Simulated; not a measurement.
Total energies of RuCO tetraethynylporphyrin (C29H12N4ORu) from the program at r2SCAN-D4/def2-SVP, gas phase (1 Eh = 27.2114 eV = 2625.5 kJ/mol). The reference geometry is relaxed at PBE-D4/def2-SVP.

| state | geometry | energy (Eh) |
| --- | --- | --- |
| charge 0 singlet | reference | -1499.61331 |
| charge 1 doublet | reference | -1499.36312 |
| charge -1 doublet | reference | -1499.68690 |
| charge 0 triplet | relaxed at PBE-D4/def2-SVP | -1499.55713 |
| free C atom (triplet) | – | -37.78739 |
| free N atom (quartet) | – | -54.51540 |
| free H atom (doublet) | – | -0.49921 |
| free Ru atom (quintet) | – | -94.81412 |
| free O atom (triplet) | – | -74.96359 |

In the def2 sets Ru takes a core potential; there is no spin–orbit coupling. Single mean-field runs in def2-SVP are fitted with def2-universal-jkfit.

Question: Work out the vertical ionisation energy to the doublet.

Answer: E(charge 1 doublet) − E(charge 0 singlet) = -1499.36312 − (-1499.61331) = 0.25019 Eh = 6.81 eV. For comparison, −ε of the highest occupied level is 5.36 eV at this level, 1.45 eV less.

Question: Work out the vertical electron affinity, to the doublet.

Answer: E(charge 0 singlet) − E(charge -1 doublet) = -1499.61331 − (-1499.68690) = 0.07359 Eh = 2.00 eV. The basis lacks diffuse functions, which makes affinities too small.

Question: Give the fundamental gap IE − EA, the Mulliken electronegativity (IE + EA)/2 and the hardness (IE − EA)/2.

Answer: From the values in Eh: IE − EA = 0.25019 − 0.07359 = 0.17660 Eh = 4.81 eV; (IE + EA)/2 = 4.41 eV; (IE − EA)/2 = 2.40 eV. The HOMO–LUMO gap of the same run is 1.89 eV, 2.92 eV smaller than the fundamental gap.

Question: Which of the charge 0 states is lowest, and how far above it are the others?

Answer: The singlet. triplet: -1499.55713 − (-1499.61331) = 0.05618 Eh = 147.5 kJ/mol. A quintet, which d6 allows, wasn't run and may lie lower.

Question: What is the binding energy per atom against free atoms?

Answer: Atoms: 29 × (-37.78739) + 4 × (-54.51540) + 12 × (-0.49921) + 1 × (-94.81412) + 1 × (-74.96359) = -1489.66414 Eh. Binding: -1489.66414 − (-1499.61331) = 9.94917 Eh = 270.73 eV, or 5.76 eV for each of 47 atoms (no zero-point energy, no counterpoise term).

The restricted singlet is unstable towards broken spin symmetry in Hartree–Fock (as tested in another run); at r2SCAN-D4/def2-SVP this wasn't settled. At r2SCAN-D4/def2-SVP the gap within one spin of the charge -1 doublet nearly closes, so an electron or hole may be smeared out by delocalisation error.

Timing: 4 timed runs behind this (r2SCAN-D4/def2-SVP single point; inputs of 47 atoms) took 14 to 29 s of wall time each, on one NVIDIA H100 GPU, with 2 threads of AMD EPYC 7R13. Launch command: `dft run in.yaml --threads 2 --pin off --events-out ev --progress --plain --max-ram 32768MiB --backend cuda --devices 0, --max-vram 18GiB`. The hosts and some GPUs were shared with other jobs. The program was a development build.
